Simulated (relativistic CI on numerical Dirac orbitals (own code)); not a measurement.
## One change at a time: Lv LXXII

Base calculation: Dirac-Coulomb-Breit CI, KLI orbitals optimised for each configuration, model QED (radiative potential, 1s self-energy scaled to tabulated hydrogen-like ionisation energies up to Z = 110 and extrapolated), unscaled Slater integrals.

Configurations in the expansion (outside the closed core [Ar] 3d10): 4s2.4p6.4d9, 4s2.4p6.4d8.4f, 4s2.4p5.4d10, 4s2.4p5.4d9.4f, 4s.4p6.4d10, 4s.4p6.4d9.4f, 4s2.4p6.4d8.5s, 4s2.4p6.4d7.4f.5s, 4s2.4p6.4d8.5p, 4s2.4p6.4d8.5d, 4s2.4p5.4d9.5s, 4s2.4p6.4d7.5s2, 4s2.4p6.4d6.4f.5s2, 4s2.4p5.4d7.4f.5s2, 4s.4p6.4d7.4f.5s2. Double excitations out of closed p, d and f shells are left out; levels of such configurations are missing from the list, as are those of other unlisted configurations, and high levels can miss mixing partners.

Variants: (1) Breit term removed; (2) one mean potential for all configurations. Shifts of the energy above 4s2.4p6.4d9 2D_5/2, in eV, for the lowest level and the first level of each name with at least 55 % of one term (blank where a level changes its place among those of its configuration and J or its character, or is not in the variant):

| Level | Base | Δ(1) | Δ(2) |
| --- | --- | --- | --- |
| 4s2.4p6.4d9 2D_5/2 | 0.000 | 0.000 | 0.000 |
| 4s2.4p6.4d9 2D_3/2 | 180.857 | +2.475 | +0.001 |
| 4s2.4p6.4d8.4f 4I°_15/2 | 455.212 | +4.352 | -0.422 |
| 4s2.4p6.4d8.4f 4H°_13/2 | 459.900 | +4.009 | -0.420 |
| 4s2.4p5.4d10 2P°_3/2 | 545.162 | +3.586 | -0.497 |
| 4s2.4p6.4d8.4f 4F°_3/2 | 571.452 | +3.775 | -0.428 |
| 4s2.4p6.4d8.4f 4I°_11/2 | 579.655 | +4.980 | -0.427 |
| 4s2.4p6.4d8.4f 2K°_13/2 | 583.863 | +5.582 | -0.427 |
| 4s2.4p6.4d8.4f 2I°_11/2 | 600.390 | +4.917 | -0.422 |
| 4s2.4p6.4d8.4f 4I°_13/2 | 635.851 | +6.611 | -0.438 |
| 4s2.4p6.4d8.4f 2K°_15/2 | 640.429 | +7.293 | -0.439 |

At this charge energies of transitions that change n are usually good to better than 1 %, and those within a shell (Δn = 0) to a few per cent.

Ionisation energy from the two ground configurations alone: base 5481.84 eV; Breit term removed 5486.87 eV.

LS names give the leading component of a level, which can be under half, so a name can repeat, a term be missing and a line seem to break the LS rules.

Run times: 3 timed runs behind this needed 1.9 to 3 s of wall time each, on one thread of Intel Xeon Platinum 8375C (Ice Lake). The hosts were shared, so the times are rough.
